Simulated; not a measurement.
Sr+, 37 electrons, occupied as [Kr] 5s1.

All-electron calculation, scalar-relativistic Kohn-Sham, exchange-only r2SCAN, spin-polarised, spherical densities, finite nucleus; open shells are filled with parallel spins first (spin-orbit coupling, left out, can overturn this in heavy ions); meta-GGA in the generalised Kohn-Sham scheme; Fermi nuclear charge, rms radius 4.224 fm. Program: a radial shooting solver on a logarithmic mesh with Libxc functionals.

Energy parts (hartree):
| part | energy |
|---|---|
| total | -3177.94901 |
| kinetic | 3260.69566 |
| electron-nucleus | -7647.90888 |
| Hartree | 1312.62724 |
| exchange | -103.36302 |

Orbitals (lengths in bohr, moments of r in powers of bohr; r(max) is where P^2 peaks; r(90%) holds 90 % of the orbital's charge):
orbital  occ.  eigenvalue (hartree)   r(max)  r(90%)       <r^4>
1s up       1             -587.3474  0.02554  0.0701  0.00001105
1s down     1             -587.3470  0.02554  0.0701  0.00001105
2s up       1             -80.11668   0.1450   0.266    0.002120
2s down     1             -80.11641   0.1450   0.266    0.002120
2p up       3             -71.11919   0.1161   0.245    0.001531
2p down     3             -71.11891   0.1161   0.245    0.001531
3s up       1             -12.75910   0.4351   0.727      0.1198
3s down     1             -12.75840   0.4351   0.727      0.1198
3p up       3              -9.81447   0.4305   0.755      0.1389
3p down     3              -9.81371   0.4305   0.755      0.1389
3d up       5              -4.97198   0.3782   0.807      0.1880
3d down     5              -4.97108   0.3782   0.806      0.1879
4s up       1              -1.75964    1.193    2.00       6.908
4s down     1              -1.75671    1.194    2.00       6.879
4p up       3              -1.06660    1.327    2.34       13.32
4p down     3              -1.06221    1.327    2.32       12.41
5s up       1              -0.30610    3.580    5.85       498.4
4d up       0              -0.21415    2.015    4.99       250.0
5p up       0              -0.19323    4.256    6.80       914.3

The highest occupied level is 5s up at -8.329 eV. Summed over all electrons, <r^2> = 45.00 bohr^2, which gives a Langevin (diamagnetic) susceptibility term of -35.6 x 10^-6 cm^3/mol. The density falls to 0.001 e/bohr^3 at r = 4.55 bohr.

Run time: the run behind this needed 0.19 s (wall time) on one thread (processor not recorded).
